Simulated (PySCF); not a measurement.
**Np⁺ (neptunium, charge +1) across methods**

[Rn] 5f5 7s1, one real determinant (an excited configuration). All numbers are calculated (PySCF 2.14, the spin-free X2C one-electron Hamiltonian (Gaussian nucleus), in cc-pVDZ-X2C (9s8p6d4f1g, 100 functions)).

| method | E (hartree) | mean ε 6p β (eV) | mean ε 7s α (eV) | mean ε 5f α (eV) | Σ⟨r²⟩ (bohr²) | ⟨S²⟩ |
| --- | --- | --- | --- | --- | --- | --- |
| PBE | -28771.80 | -26.685 | -9.200 | -8.300 | 75.07 | 12.001 |
| PBE0 | -28771.09 | -28.215 | -9.661 | -9.882 | 74.97 | 12.001 |
| LDA | -28755.14 | -27.058 | -9.461 | -8.395 | 74.90 | 12.001 |
| r2SCAN | -28771.07 | -27.197 | -9.247 | -8.440 | 75.01 | 12.002 |
| UHF | -28763.22510 | -31.520 | -10.640 | -14.005 | 76.01 | 12.004 |

⟨L²⟩ = 24.02 against 30 for a pure H term, so this real determinant mixes terms. Spin-orbit coupling, absent here, splits the open shell strongly.
